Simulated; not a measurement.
**Molecular dynamics of C3H8BN**

input.yaml

```yaml
crystal:
  periodic: [false, false, false]
  atoms:
    - { symbol: C, position_ang: [-1.186807, 1.313728, 0.527786] }
    - { symbol: C, position_ang: [-0.35907, 0.283264, 0.306816] }
    - { symbol: C, position_ang: [0.99702, 0.194735, 1.159313] }
    - { symbol: B, position_ang: [-0.596482, -0.565213, -0.946804] }
    - { symbol: "N", position_ang: [0.393414, -1.394746, -1.429682] }
    - { symbol: H, position_ang: [-2.148576, 1.568419, 0.037126] }
    - { symbol: H, position_ang: [-0.925091, 2.112488, 1.280484] }
    - { symbol: H, position_ang: [1.020206, -0.921969, 1.558992] }
    - { symbol: H, position_ang: [0.937546, 0.924118, 1.945428] }
    - { symbol: H, position_ang: [1.859315, 0.343803, 0.547948] }
    - { symbol: H, position_ang: [-1.474596, -0.414676, -1.705421] }
    - { symbol: H, position_ang: [1.283454, -1.579926, -0.950989] }
    - { symbol: H, position_ang: [0.22133, -1.875785, -2.334589] }
basis:
  gaussian: { orbitals: STO-3G }
hamiltonian:
  xc: b3lyp
  dispersion: d4
md:
  timestep: 1.0
  n_steps: 250
  ensemble: nve_milne
  temperature: 300.0
  initial_velocities: maxwell_boltzmann
  seed: 329939
  masses: [{ species: H, mass: 10.0 }]
scf:
  lower_state_search: "off"
```

Command:

```bash
$ dft run input.yaml --threads 1 --pin off --max-ram 2048MiB --backend cpu --events-out ev --progress --plain --runs-dir out
```

It goes on from the last frame of an earlier run, with new velocities.

Output, in part (step lines, the closing report, with atoms numbered from 0):

```
md step     0: t =     0.00 fs  T =   300.0 K  F+E_penalty+E_count = -5341.63385340 eV  E_kin = 0.426558 eV  conserved = -5341.20729541 eV  (12 SCF iters)
[... lines left out ...]
Total energy: -5341.69149927 eV, -196.3035418697 hartree
Atom 0 at    -1.247316     1.291434     0.673938 Å, force    -0.357701     0.794102    -0.386051 eV/Å
Atom 1 at    -0.386028     0.337227     0.324357 Å, force     1.763175    -0.720736    -0.828223 eV/Å
Atom 2 at     0.995977     0.207133     1.115772 Å, force    -0.974195     2.067319    -2.982988 eV/Å
Atom 3 at    -0.543915    -0.453049    -1.077646 Å, force     0.346085     0.092485     1.065999 eV/Å
Atom 4 at     0.313178    -1.520654    -1.347003 Å, force     0.402514     0.221274     0.177880 eV/Å
Atom 5 at    -2.173279     1.416783     0.121699 Å, force    -0.464819     0.077896    -0.294198 eV/Å
Atom 6 at    -1.042058     2.107792     1.365442 Å, force     0.045948    -0.173218     0.800468 eV/Å
Atom 7 at     1.144584    -0.790931     1.377467 Å, force     0.343462    -2.594712     1.066093 eV/Å
Atom 8 at     0.996107     0.850199     1.981861 Å, force     0.102240     0.410381     0.729339 eV/Å
Atom 9 at     1.856077     0.473856     0.440552 Å, force    -0.707271     0.048572     0.539159 eV/Å
Atom 10 at    -1.261413    -0.131832    -1.976811 Å, force     0.130581    -0.074423     0.767619 eV/Å
Atom 11 at     1.114413    -1.870725    -0.732297 Å, force    -1.056610     0.339014    -0.820530 eV/Å
Atom 12 at     0.301030    -1.896489    -2.317618 Å, force     0.426592    -0.487952     0.165434 eV/Å
Dipole moment:     0.321400    -0.281656    -0.124615 e Å
```

The steps, from the saved trajectory:

```
time (fs)  T (K)  potential energy less start (eV)  conserved less start (meV/atom)
      0.0    300                             0.000                             0.00
      8.0    443                            -0.203                             0.00
     16.0    367                            -0.096                             0.00
     24.0    211                             0.127                            -0.01
     32.0    227                             0.104                            -0.01
     40.0    329                            -0.042                             0.00
     48.0    409                            -0.156                             0.00
     56.0    362                            -0.088                            -0.01
     64.0    313                            -0.019                             0.00
     72.0    316                            -0.022                             0.00
     80.0    438                            -0.196                             0.00
     88.0    440                            -0.200                             0.00
     96.0    375                            -0.107                            -0.01
    104.0    293                             0.010                             0.00
    112.0    316                            -0.022                             0.00
    120.0    251                             0.070                            -0.01
    128.0    237                             0.089                             0.00
    136.0    301                            -0.001                             0.00
    144.0    422                            -0.174                            -0.01
    152.0    330                            -0.043                            -0.01
    160.0    316                            -0.023                             0.00
    168.0    371                            -0.101                             0.00
    176.0    360                            -0.085                            -0.01
    184.0    260                             0.057                             0.00
    192.0    401                            -0.144                            -0.01
    200.0    357                            -0.082                            -0.01
    208.0    380                            -0.113                             0.00
    216.0    336                            -0.051                            -0.01
    224.0    219                             0.115                            -0.01
    232.0    253                             0.067                             0.00
    240.0    311                            -0.016                             0.00
    248.0    314                            -0.020                            -0.01
```

The run went to its last step. The conserved energy stayed within 0.032 meV per atom of its start (net change -0.0044 meV per atom), so the integration is sound. A run of 0.25 ps of so small a system gives no equilibrium averages. Limits of this set-up: minimal basis.

The same pairs are bonded in the first frame and the last. Pairs count as bonded within 1.25 times the sum of covalent radii (0.12 Å more for H–H).

Last frame:

```xyz
13
Properties=species:S:1:pos:R:3
C -1.247 1.291 0.674
C -0.386 0.337 0.324
C 0.996 0.207 1.116
B -0.544 -0.453 -1.078
N 0.313 -1.521 -1.347
H -2.173 1.417 0.122
H -1.042 2.108 1.365
H 1.145 -0.791 1.377
H 0.996 0.850 1.982
H 1.856 0.474 0.441
H -1.261 -0.132 -1.977
H 1.114 -1.871 -0.732
H 0.301 -1.897 -2.318
```

The run took 11 min on 1 thread of Arm Neoverse N1 (shared host), peak memory 0.097 GiB.
